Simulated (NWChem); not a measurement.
# AlH$_{2}$SClF$_{2}$; SMILES of its parts S.[F][Al]([F])[Cl]

```xyz
7

Al     0.6043     0.2662    -0.0132
F      1.4239     0.0890    -1.4427
F      1.4280    -0.1186     1.3754
Cl    -0.8928     1.7553     0.1283
S     -0.8305    -1.7801    -0.1929
H      0.1230    -2.7067     0.0437
H     -1.3046    -1.8120     1.0702
```
Atoms are numbered in this order, from 1.

All runs: NWChem. All runs use the structure optimised with B3LYP/6-31G* (spherical d). GIAO values for the isolated, static molecule; σ is the absolute isotropic shielding, δ = σ(reference) − σ with the isolated reference molecule computed at the same levels (19F: trichlorofluoromethane, 1H: tetramethylsilane).

Estimate the computed values for KT2/pcSseg-1. Quantities: σ Al1 (ppm); δ F2 (ppm); δ F3 (ppm); σ Cl4 (ppm); σ S5 (ppm); δ H6 (ppm); δ H7 (ppm).


```json
{
  "σ Al1 (ppm)": "491.7",
  "δ F2 (ppm)": "-200.7",
  "δ F3 (ppm)": "-191.5",
  "σ Cl4 (ppm)": "962.2",
  "σ S5 (ppm)": "674.8",
  "δ H6 (ppm)": "2.72",
  "δ H7 (ppm)": "2.57"
}
```
